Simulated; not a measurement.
Reaction (formal exchange of groups at the Se–C bond): `N=COC[SeH]` + `FCO[SiH3]` → `FCO[SiH2][SeH]` + `COC=N`

Program: an electronic-structure code. Geometries: PBE0-D4/def2-TZVP. ΔE: electronic, gas phase. CCSD(T)/CBS adds triple-zeta CCSD(T) − MP2 to the extrapolated MP2 energy (def2 sets, frozen cores). Functionals use def2-TZVPP. B3LYP here is the variant with VWN-RPA as its local correlation; programs differ in this. For Se outer-core shells are correlated without core-valence functions, which leaves a few kJ/mol of doubt a bond. Scalar relativity is left out up to krypton. Each species was taken in one conformer, which may not be the lowest.

```tsv
species	B3LYP energy (Eh)
`N=COC[SeH]`	-2610.84382
`FCO[SiH3]`	-505.82742
`FCO[SiH2][SeH]`	-2907.45280
`COC=N`	-209.26900
```

Task: Work out ΔE.

Result: ΔE = (-2907.45280) + (-209.26900) − (-2610.84382) − (-505.82742) = -0.05056 Eh = -1.38 eV. CCSD(T)/CBS gives -1.42 eV.

Largest T1 diagnostic among the species: 0.014.

From PBE to PBE0 (25 % exact exchange), in def2-TZVPP and without D4, ΔE moves by −0.05 eV. In def2-TZVPP, CCSD(T) changes the Hartree–Fock value by +0.08 eV (the triples alone add +0.01 eV) and MP2 changes it by +0.03 eV.

Wall times of runs on species here (9 to 10 atoms): PBE0-D4/def2-TZVPP single point (4 runs), 2.6 to 3.4 s each; CCSD(T)/def2-TZVPP single point (4 runs), 76 s to 4.3 min each. They ran on 2 to 4 threads of Arm Neoverse V1 or Intel Xeon at 2.6 GHz. The hosts were shared, so the times are rough. The program was a development build.
